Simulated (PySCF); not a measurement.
# How methods differ on the ionisation energy of Rf⁶²⁺

Rf⁶²⁺ [Kr] 4d6 [4d3/2^4 4d5/2^2, M_J = 4] → Rf⁶³⁺ [Kr] 4d5 [4d3/2^4 4d5/2^1, M_J = 5/2], as a difference of total energies. All numbers are calculated (PySCF 2.14, the two-component X2C-1e Hamiltonian, in an even-tempered Gaussian basis (16 s from 11 bohr⁻², ratio 2.8; 14 p from 15 bohr⁻², ratio 2.8; 9 d from 15 bohr⁻², ratio 2.8; 3 f from 58 bohr⁻², ratio 3)). Correlated levels: [Ar] 3d10 frozen; the 88 highest virtual spinors dropped. "Screened" scales the spin-orbit matrix elements by Boettger's factors to mimic the two-electron term; Breit and QED terms are absent.

```csv
method,ionisation energy (eV)
GHF (spin-free),4236.3
GMP2 (spin-free),4236.7
GHF (screened spin-orbit),4200.8
GMP2 (screened spin-orbit),4200.5
```

Breit and QED terms and the two-electron picture change are absent.

The spin-free rows relax to the high-spin LS determinant and lack the spin-orbit shift.

The labels give the starting determinants; with spin-orbit coupling the two ends relaxed to ⟨J²⟩ = 20.00, ⟨L²⟩ = 14.24, ⟨S²⟩ = 2.96 and ⟨J²⟩ = 8.75, ⟨L²⟩ = 7.58, ⟨S²⟩ = 2.87.

For comparison: 4203 ± 15 eV (theoretical estimate listed by NIST; NIST Atomic Spectra Database, ionization energies).
